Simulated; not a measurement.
A geometry optimisation was started from the structure below. SeCl2, multiplicity 1.

```xyz
3

Se     0.0038    -0.0049     0.9314
Cl     1.0459     1.2394    -0.4467
Cl    -1.0497    -1.2345    -0.4847
```
Charge 0, spin multiplicity 1.

Calculation: r2SCAN/def2-TZVP, unrestricted.

After 5 energy evaluations the energy has fallen by 0.45 kcal/mol and the intended bonds are there, in a shape that is bent, 102°. The end point (C2v): minimum.

Final distances Se1–Cl2 2.158 Å, Se1–Cl3 2.158 Å; angles at Se1 102°.

No other multiplicity that converged ends lower. At the end point <S²> = 0.00. Bonds are judged by distance (1.2 times the sum of covalent radii, 1.32 for bridging hydrogen, 1.5 where pieces are held stiffly; atoms across a flat four-ring of two O, N, S or halogen bridges, and doubly bridged s-block atoms, are not joined).

The first relaxation and Hessian took very roughly 100 core-seconds.
